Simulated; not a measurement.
Bh2+, configuration [Rn] 5f14 6d4 7s1.

All-electron calculation, scalar-relativistic Kohn-Sham, PBE, spin-polarised, spherical densities, point nucleus; open shells are filled with parallel spins first (spin-orbit coupling, left out, can overturn this in heavy ions). Program: a radial shooting solver on a logarithmic mesh with Libxc functionals.

Energy parts (hartree):
| part | energy |
|---|---|
| total | -41568.2926 |
| kinetic | 53654.9870 |
| electron-nucleus | -109533.5514 |
| Hartree | 14936.2736 |
| exchange-correlation | -626.0017 |

Orbitals (lengths in bohr, moments of r in powers of bohr; <r^-3> diverges for s and p1/2; r(90%) holds 90 % of the orbital's charge):
1s up: occ. 1; eigenvalue (hartree) -6277.286; r(90%) 0.0201; <r> 0.01062
1s down: occ. 1; eigenvalue (hartree) -6277.286; r(90%) 0.0201; <r> 0.01062
2s up: occ. 1; eigenvalue (hartree) -1250.365; r(90%) 0.0704; <r> 0.04463
2s down: occ. 1; eigenvalue (hartree) -1250.361; r(90%) 0.0704; <r> 0.04463
2p up: occ. 3; eigenvalue (hartree) -963.7283; r(90%) 0.0725; <r> 0.04412; <r^-3> 93470
2p down: occ. 3; eigenvalue (hartree) -963.7246; r(90%) 0.0725; <r> 0.04412; <r^-3> 93470
3s up: occ. 1; eigenvalue (hartree) -330.9110; r(90%) 0.171; <r> 0.1161
3s down: occ. 1; eigenvalue (hartree) -330.9095; r(90%) 0.171; <r> 0.1161
3p up: occ. 3; eigenvalue (hartree) -254.0182; r(90%) 0.187; <r> 0.1247; <r^-3> 24120
3p down: occ. 3; eigenvalue (hartree) -254.0167; r(90%) 0.187; <r> 0.1247; <r^-3> 24120
3d up: occ. 5; eigenvalue (hartree) -203.7985; r(90%) 0.177; <r> 0.1146; <r^-3> 2256
3d down: occ. 5; eigenvalue (hartree) -203.7958; r(90%) 0.177; <r> 0.1146; <r^-3> 2256
4s up: occ. 1; eigenvalue (hartree) -92.32117; r(90%) 0.355; <r> 0.2482
4s down: occ. 1; eigenvalue (hartree) -92.31777; r(90%) 0.355; <r> 0.2482
4p up: occ. 3; eigenvalue (hartree) -67.44736; r(90%) 0.397; <r> 0.2758; <r^-3> 6853
4p down: occ. 3; eigenvalue (hartree) -67.44423; r(90%) 0.397; <r> 0.2758; <r^-3> 6852
4d up: occ. 5; eigenvalue (hartree) -48.31192; r(90%) 0.419; <r> 0.2847; <r^-3> 600.3
4d down: occ. 5; eigenvalue (hartree) -48.30819; r(90%) 0.419; <r> 0.2847; <r^-3> 600.3
4f up: occ. 7; eigenvalue (hartree) -29.86582; r(90%) 0.415; <r> 0.2720; <r^-3> 140.3
4f down: occ. 7; eigenvalue (hartree) -29.86232; r(90%) 0.415; <r> 0.2720; <r^-3> 140.3
5s up: occ. 1; eigenvalue (hartree) -23.16236; r(90%) 0.697; <r> 0.4952
5s down: occ. 1; eigenvalue (hartree) -23.15435; r(90%) 0.697; <r> 0.4952
5p up: occ. 3; eigenvalue (hartree) -15.03057; r(90%) 0.807; <r> 0.5697; <r^-3> 1877
5p down: occ. 3; eigenvalue (hartree) -15.02367; r(90%) 0.807; <r> 0.5697; <r^-3> 1877
5d up: occ. 5; eigenvalue (hartree) -8.23740; r(90%) 0.938; <r> 0.6492; <r^-3> 142.0
5d down: occ. 5; eigenvalue (hartree) -8.23037; r(90%) 0.937; <r> 0.6489; <r^-3> 142.0
5f up: occ. 7; eigenvalue (hartree) -2.01859; r(90%) 1.28; <r> 0.8326; <r^-3> 21.43
5f down: occ. 7; eigenvalue (hartree) -1.99934; r(90%) 1.27; <r> 0.8256; <r^-3> 21.67
6s up: occ. 1; eigenvalue (hartree) -4.31136; r(90%) 1.49; <r> 1.051
6s down: occ. 1; eigenvalue (hartree) -4.27320; r(90%) 1.47; <r> 1.044
6p up: occ. 3; eigenvalue (hartree) -2.31567; r(90%) 1.91; <r> 1.331; <r^-3> 320.3
6p down: occ. 3; eigenvalue (hartree) -2.23761; r(90%) 1.88; <r> 1.315; <r^-3> 332.7
6d up: occ. 4; eigenvalue (hartree) -0.83634; r(90%) 2.93; <r> 1.962; <r^-3> 12.60
6d down: occ. 0; eigenvalue (hartree) -0.71769; r(90%) 2.94; <r> 1.957; <r^-3> 13.13
7s up: occ. 1; eigenvalue (hartree) -0.88209; r(90%) 3.61; <r> 2.533
7s down: occ. 0; eigenvalue (hartree) -0.76324; r(90%) 3.66; <r> 2.565
7p up: occ. 0; eigenvalue (hartree) -0.52276; r(90%) 4.90; <r> 3.419; <r^-3> 42.70

The highest occupied level is 6d up at -22.758 eV. Spin moment in Bohr magnetons: 5. Summed over all electrons, <r^2> = 60.96 bohr^2, which gives a Langevin (diamagnetic) susceptibility term of -48.3 x 10^-6 cm^3/mol. For comparison, the ionisation energy in NIST's Atomic Spectra Database is 26.7 eV (semi-empirical). In exact Kohn-Sham theory the highest level is minus the ionisation energy, but local and semilocal functionals leave it too shallow, through self-interaction and a potential that decays too fast; potentials with the right tail come closer.

The run behind this took 0.54 s of wall time on one thread (processor not recorded).
